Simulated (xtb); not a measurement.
Relaxation of GaCl3 (intended: SMILES [Cl][Ga]([Cl])[Cl]; all coordinates scaled by 0.88). Method: GFN2-xTB (xtb).

```bash
xtb start.xyz --gfn 2 --chrg 0 --uhf 0 --ohess vtight --cycles 600 --iterations 500
```

```xyz
4

Ga    -0.001480    -0.004372    -0.002870
Cl     0.963832    -1.409712     0.685411
Cl    -1.839235    -0.072070    -0.061090
Cl     0.876878     1.486227    -0.621518
```

Output:

```
   -------------------------------------------------
          |                Calculation Setup                |
           -------------------------------------------------

          program call               : xtb start.xyz --gfn 2 --chrg 0 --uhf 0 --ohess vtight --cycles 600 --iterations 500
          coordinate file            : start.xyz


           -------------------------------------------------
          |                 G F N 2 - x T B                 |
           -------------------------------------------------

        Reference                      10.1021/acs.jctc.8b01176
      * Hamiltonian:
        H0-scaling (s, p, d)           1.850000    2.230000    2.230000
        zeta-weighting                 0.500000
      * Dispersion:
        s8                             2.700000
        a1                             0.520000
        a2                             5.000000
        s9                             5.000000
      * Repulsion:
        kExp                           1.500000    1.000000
        rExp                           1.000000
      * Coulomb:
        alpha                          2.000000
        third order                    shell-resolved
        anisotropic                    true
        a3                             3.000000
        a5                             4.000000
        cn-shift                       1.200000
        cn-exp                         4.000000
        max-rad                        5.000000


          ...................................................
          :                      SETUP                      :
          :.................................................:
          :  # basis functions                  40          :
          :  # atomic orbitals                  36          :
          :  # shells                           12          :
          :  # electrons                        24          :
          :  max. iterations                   500          :
          :  Hamiltonian                  GFN2-xTB          :
          :  restarted?                      false          :
          :  GBSA solvation                  false          :
          :  PC potential                    false          :
          :  electronic temp.          300.0000000     K    :
          :  accuracy                    1.0000000          :
          :  -> integral cutoff          0.2500000E+02      :
          :  -> integral neglect         0.1000000E-07      :
          :  -> SCF convergence          0.1000000E-05 Eh   :
          :  -> wf. convergence          0.1000000E-03 e    :
          :  Broyden damping             0.4000000          :
          :  net charge                          0          :
          :  unpaired electrons                  0          :
          ...................................................

 iter      E             dE          RMSdq      gap      omega  full diag
   1    -14.9853189 -0.149853E+02  0.170E+01    6.90       0.0  T
   2    -15.0426052 -0.572862E-01  0.921E+00    6.08       1.0  T
   3    -15.0457657 -0.316047E-02  0.294E+00    5.82       1.0  T
   4    -15.0482658 -0.250012E-02  0.131E+00    5.85       1.0  T
   5    -15.0483821 -0.116352E-03  0.742E-01    5.78       1.0  T
   6    -15.0477693  0.612809E-03  0.704E-01    5.87       1.0  T
   7    -15.0485662 -0.796862E-03  0.118E-01    5.78       1.0  T
   8    -15.0485681 -0.191210E-05  0.495E-02    5.77       1.0  T
   9    -15.0485668  0.131006E-05  0.958E-02    5.76       1.0  T
  10    -15.0485740 -0.724116E-05  0.105E-02    5.77       4.7  T
  11    -15.0485742 -0.165330E-06  0.132E-03    5.78      37.9  T
  12    -15.0485742 -0.308350E-08  0.184E-03    5.77      27.2  T
  13    -15.0485742  0.329892E-08  0.137E-03    5.78      36.6  T
  14    -15.0485742 -0.440254E-08  0.507E-04    5.78      98.6  T
  15    -15.0485742 -0.600735E-09  0.812E-05    5.78     616.0  T

   *** convergence criteria satisfied after 15 iterations ***

         #    Occupation            Energy/Eh            Energy/eV
      -------------------------------------------------------------
         1        2.0000           -1.1006717             -29.9508
       ...           ...                  ...                  ...
         6        2.0000           -0.5110334             -13.9059
         7        2.0000           -0.4931978             -13.4206
         8        2.0000           -0.4908752             -13.3574
         9        2.0000           -0.4905376             -13.3482
        10        2.0000           -0.4666875             -12.6992
        11        2.0000           -0.4662359             -12.6869
        12        2.0000           -0.4630704             -12.6008 (HOMO)
        13                         -0.2508390              -6.8257 (LUMO)
        14                         -0.1031132              -2.8059
        15                         -0.0333208              -0.9067
        16                         -0.0329865              -0.8976
[...]
        20                         -0.0095691              -0.2604
        21                         -0.0090059              -0.2451
        22                         -0.0089857              -0.2445
        23                         -0.0083204              -0.2264
       ...                                ...                  ...
        36                          1.4576030              39.6634
      -------------------------------------------------------------
                  HL-Gap            0.1492643 Eh            4.0617 eV
             Fermi-level           -0.3818780 Eh          -10.3914 eV
Refinement of some symmetry elements was terminated before convergence was reached.
Some symmetry elements may remain unidentified.
Molecule has the following symmetry elements: (C3) 3*(C2) (S3) 4*(sigma)
It seems to be the D3h point group

     #   Z          covCN         q      C6AA      α(0)
     1  31 Ga       2.379    -0.022   219.389    33.216
     2  17 Cl       0.793     0.007    98.850    15.209
     3  17 Cl       0.793     0.007    98.850    15.209
     4  17 Cl       0.793     0.008    98.850    15.209

 Mol. C6AA /au·bohr⁶  :       1946.912450
 Mol. C8AA /au·bohr⁸  :     119166.251227
 Mol. α(0) /au        :         78.843819


Wiberg/Mayer (AO) data.
largest (>0.10) Wiberg bond orders for each atom

 ---------------------------------------------------------------------------
     #   Z sym  total        # sym  WBO       # sym  WBO       # sym  WBO
 ---------------------------------------------------------------------------
     1  31 Ga   3.947 --     4 Cl   1.316     2 Cl   1.316     3 Cl   1.316
     2  17 Cl   1.630 --     1 Ga   1.316     4 Cl   0.157     3 Cl   0.157
     3  17 Cl   1.630 --     1 Ga   1.316     4 Cl   0.157     2 Cl   0.157
     4  17 Cl   1.630 --     1 Ga   1.316     2 Cl   0.157     3 Cl   0.157
 ---------------------------------------------------------------------------

Topologies differ in total number of bonds
Writing topology from bond orders to xtbtopo.mol

molecular dipole:
                 x           y           z       tot (Debye)
 q only:        0.000       0.000       0.000
   full:        0.000      -0.002      -0.005       0.014
molecular quadrupole (traceless):
                xx          xy          yy          xz          yz          zz
 q only:        0.087       0.005       0.044       0.011      -0.098      -0.131
  q+dip:        0.226       0.013       0.113       0.029      -0.255      -0.339
   full:       -1.445      -0.084      -0.722      -0.187       1.629       2.167

           -------------------------------------------------
          |                Geometry Summary                 |
           -------------------------------------------------

      molecular mass/u    :      176.0818788
   center of mass at/Å    :        0.0000625      -0.0005186      -0.0012124
  moments of inertia/u·Å² :        0.2320627E+03   0.2320644E+03   0.4641202E+03
rotational constants/cm⁻¹ :        0.7264258E-01   0.7264206E-01   0.3632169E-01

 * 3 selected distances

     #   Z          #   Z                                           value/Å
     1  31 Ga       2  17 Cl                                      2.0889683
     1  31 Ga       3  17 Cl                                      2.0889826 (max)
     1  31 Ga       4  17 Cl                                      2.0889639 (min)

 * 1 distinct bonds (by element types)

   Z      Z             #   av. dist./Å        max./Å        min./Å
  17 Cl  31 Ga          3     2.0889716     2.0889826     2.0889639

           -------------------------------------------------
          |               Frequency Printout                |
           -------------------------------------------------
 projected vibrational frequencies (cm⁻¹)
eigval :       -0.00    -0.00    -0.00    -0.00    -0.00     0.00
eigval :      104.34   104.35   124.44   317.32   396.99   397.10
 reduced masses (amu)
   1: 39.28   2: 36.79   3: 48.98   4: 41.35   5: 43.03   6: 44.00   7: 41.58   8: 41.58
   9: 56.15  10: 35.45  11: 50.03  12: 50.03
 IR intensities (km·mol⁻¹)
   1:  0.00   2:  0.00   3:  0.00   4:  0.00   5:  0.00   6:  0.00   7:  8.86   8:  8.75
   9:  2.60  10:  0.00  11: 44.88  12: 45.47
 Raman intensities (Ä⁴*amu⁻¹)
   1:  0.00   2:  0.00   3:  0.00   4:  0.00   5:  0.00   6:  0.00   7:  0.00   8:  0.00
   9:  0.00  10:  0.00  11:  0.00  12:  0.00
 output can be read by thermo (or use thermo option).
 writing <g98.out> molden fake output.
 recommended (thermochemical) frequency scaling factor: 1.0
           -------------------------------------------------
          |             Thermodynamic Functions             |
           -------------------------------------------------

d3h symmetry found (for desy threshold:  0.10E+00) used in thermo

          ...................................................
          :                      SETUP                      :
          :.................................................:
          :  # frequencies                           6      :
          :  # imaginary freq.                       0      :
          :  linear?                             false      :
          :  only rotor calc.                    false      :
          :  symmetry                              d3h      :
          :  rotational number                       6      :
          :  scaling factor                  1.0000000      :
          :  rotor cutoff                   50.0000000 cm⁻¹ :
          :  imag. cutoff                  -20.0000000 cm⁻¹ :
          :.................................................:

    mode    ω/cm⁻¹     T·S(HO)/kcal·mol⁻¹    T·S(FR)/kcal·mol⁻¹   T·S(vib)
   ------------------------------------------------------------------------
       1    104.34    -1.00526 ( 94.99%)    -0.83848 (  5.01%)    -0.99690
       2    104.35    -1.00517 ( 94.99%)    -0.83844 (  5.01%)    -0.99683
       3    124.44    -0.90346 ( 97.46%)    -0.78630 (  2.54%)    -0.90048
   ------------------------------------------------------------------------

   temp. (K)  partition function   enthalpy   heat capacity  entropy
                                   cal/mol     cal/K/mol   cal/K/mol   J/K/mol
 298.15  VIB   24.8                 1986.112     10.294     12.979
         ROT  0.637E+05              888.752      2.981     24.962
         INT  0.158E+07             2874.864     13.275     37.941
         TR   0.226E+28             1481.254      4.968     41.386
         TOT                        4356.1183    18.2430    79.3271   331.9046

       T/K    H(0)-H(T)+PV         H(T)/Eh          T*S/Eh         G(T)/Eh
   ------------------------------------------------------------------------
    298.15    0.694192E-02    0.102328E-01    0.376909E-01   -0.274580E-01
   ------------------------------------------------------------------------

         :::::::::::::::::::::::::::::::::::::::::::::::::::::
         ::                  THERMODYNAMIC                  ::
         :::::::::::::::::::::::::::::::::::::::::::::::::::::
         :: total free energy         -15.068190023499 Eh   ::
         ::.................................................::
         :: total energy              -15.040731999176 Eh   ::
         :: zero point energy           0.003290923916 Eh   ::
         :: G(RRHO) w/o ZPVE           -0.030748948240 Eh   ::
         :: G(RRHO) contrib.           -0.027458024323 Eh   ::
         :::::::::::::::::::::::::::::::::::::::::::::::::::::

optimized geometry written to: xtbopt.xyz


           -------------------------------------------------
          | TOTAL ENERGY              -15.040731999176 Eh   |
          | TOTAL ENTHALPY            -15.030499158881 Eh   |
          | TOTAL FREE ENERGY         -15.068190023499 Eh   |
          | GRADIENT NORM               0.000484391657 Eh/α |
          | HOMO-LUMO GAP               4.061687086979 eV   |
           -------------------------------------------------
```

xtb reports convergence, with a small residual gradient norm of 0.00048 Eh/bohr. The Ga–Cl bonds are equal in length and all vibrational frequencies are real, so the relaxed structure is a trigonal planar minimum.
